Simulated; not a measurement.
All-electron atom: W+ in [Xe] 4f14 5d4 6s1.

Method: scalar-relativistic Kohn-Sham, OLYP, spin-unpolarised, spherical densities, finite nucleus; Fermi nuclear charge, rms radius 5.3658 fm; computed with a radial shooting solver on a logarithmic mesh with Libxc functionals.

Energy parts (Ry):
part                       energy
total                 -32290.9388
kinetic                35565.8226
electron-nucleus      -79786.3670
Hartree                12586.6242
exchange-correlation    -657.0186

Orbitals (lengths in bohr, moments of r in powers of bohr; <r^-3> diverges for s and p1/2):
| orbital | occ. | eigenvalue (Ry) | <r^-3> | <r^4> |
|---|---|---|---|---|
| 1s | 2 | -5106.027 | - | 5.822e-07 |
| 2s | 2 | -882.2881 | - | 0.00008752 |
| 2p | 6 | -771.9684 | 19750 | 0.00006870 |
| 3s | 2 | -203.6923 | - | 0.003217 |
| 3p | 6 | -171.0048 | 4405 | 0.003459 |
| 3d | 10 | -133.3942 | 566.7 | 0.002670 |
| 4s | 2 | -42.46270 | - | 0.07545 |
| 4p | 6 | -31.73291 | 1025 | 0.1005 |
| 4d | 10 | -18.12751 | 112.8 | 0.1477 |
| 4f | 14 | -3.03124 | 19.20 | 0.5063 |
| 5s | 2 | -6.37182 | - | 2.407 |
| 5p | 6 | -3.73478 | 147.8 | 4.786 |
| 5d | 4 | -0.85013 | 7.316 | 40.36 |
| 6s | 1 | -0.86618 | - | 160.8 |

The highest occupied level is 5d at -11.567 eV. The density falls to 0.001 e/bohr^3 at r = 4.31 bohr.

Cost: the run behind this took 0.2 s of wall time on one thread (processor not recorded).
